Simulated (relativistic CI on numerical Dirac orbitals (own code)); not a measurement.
Method of calculation: Dirac-Coulomb-Breit CI, KLI orbitals optimised for each configuration, model QED (radiative potential, 1s self-energy scaled to tabulated hydrogen-like ionisation energies up to Z = 110 and extrapolated), unscaled Slater integrals (own radial code, finite nucleus).

Configuration list (outside the closed core [Kr] 4d10 4f14): 5s²5p⁶5d⁴, 5s²5p⁶5d³5f, 5s²5p⁵5d⁵, 5s²5p⁶5d³5g, 5s²5p⁶5d³6s, 5s²5p⁵5d⁴5f, 5s5p⁶5d⁵, 5s²5p⁶5d²5f6s, 5s²5p⁶5d³6p, 5s²5p⁵5d⁴5g, 5s5p⁶5d⁴5f, 5s²5p⁶5d²5f5g, 5s²5p⁶5d²6s6p, 5s²5p⁶5d³6d, 5s²5p⁶5d³7s, 5s²5p⁶5d²6s², 5s²5p⁶5d5f6s², 5s²5p⁶5d5g6s², 5s²5p⁵5d²5f6s², 5p⁶5d⁶, 5p⁵5d⁷, 5p⁵5d⁶5f. Double excitations out of closed p, d and f shells are left out; levels of such configurations are missing from the list, as are those of other unlisted configurations, and high levels can miss mixing partners. These lack a partner that the ground configuration has and come out too high: 5s²5p⁵5d⁴5g.

At this charge energies of transitions that change n are usually good to better than 1 %, and those within a shell (Δn = 0) to a few per cent.

Outline of the computed level scheme of Lv XLV. Lowest level of each configuration: 5s²5p⁶5d⁴ ³P0 at 0.000 eV; 5s²5p⁵5d⁵ ³F°4 at 230.663 eV; 5s²5p⁶5d³5f ³H°4 at 271.844 eV.

Some strong electric-dipole decays among the lowest 45 levels: 5s²5p⁵5d⁵ ³D°1 → 5s²5p⁶5d⁴ ³P0 (5.5e+11 s⁻¹); 5s²5p⁵5d⁵ ³D°1 → 5s²5p⁶5d⁴ ⁵D2 (2.4e+10 s⁻¹); 5s²5p⁵5d⁵ ⁵P°2 → 5s²5p⁶5d⁴ ⁵D1 (1.9e+10 s⁻¹); 5s²5p⁵5d⁵ ³P°2 → 5s²5p⁶5d⁴ ³F3 (1.4e+10 s⁻¹); 5s²5p⁵5d⁵ ³F°4 → 5s²5p⁶5d⁴ ³F4 (1.3e+10 s⁻¹); 5s²5p⁵5d⁵ ⁵P°3 → 5s²5p⁶5d⁴ ⁵D2 (1.3e+10 s⁻¹); 5s²5p⁵5d⁵ ³D°3 → 5s²5p⁶5d⁴ ⁵D2 (8.4e+09 s⁻¹); 5s²5p⁵5d⁵ ³D°3 → 5s²5p⁶5d⁴ ³F4 (7.2e+09 s⁻¹).

LS names give the leading component of a level, which can be under half, so a name can repeat, a term be missing and a line seem to break the LS rules.

Time and hardware: the calculation behind this took 15 s on one thread of Arm Neoverse V2. The host was shared with other jobs, which can slow a run.
